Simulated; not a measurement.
Pu III, 92 electrons, occupied as [Rn] 5f6. Calculated with a radial shooting solver on a logarithmic mesh with Libxc functionals: non-relativistic Kohn-Sham, LDA (Slater exchange, Perdew-Wang correlation), spin-unpolarised, spherical densities, point nucleus; relativity is left out, which matters for an element this heavy.

Radial electron density D(r) = 4 pi r^2 rho(r):

```
   r/bohr * D(r) (the largest magnitude, 173, reaches the edge; | marks zero)
0.0005324 |*
0.0007158 |*
0.0009624 | *
 0.001294 |  *
  0.00174 |    *
 0.002339 |       *
 0.003145 |            *
 0.004228 |                  *
 0.005684 |                          *
 0.007642 |                                 *
  0.01027 |                                     *
  0.01381 |                                     *
  0.01857 |                                   *
  0.02497 |                                     *
  0.03357 |                                             *
  0.04514 |                                                      *
  0.06068 |                                                    *
  0.08159 |                                               *
   0.1097 |                                                    *
   0.1475 |                                                 *
   0.1983 |                                    *
   0.2666 |                                       *
   0.3584 |                                 *
   0.4819 |               *
   0.6479 |            *
    0.871 |         *
    1.171 |    *
    1.574 |  *
    2.117 | *
    2.846 *
    3.826 *
    5.144 *
```

D(r) has 5 maxima, at r = 0.0121, 0.0497, 0.124, 0.293, 0.664 bohr, and minima at 0.0204, 0.0816, 0.215, 0.598 bohr, inside which lie 1.90, 11.39, 30.90, 62.80 electrons.

Time and hardware: the run behind this took 0.15 s of wall time on one thread (processor not recorded).
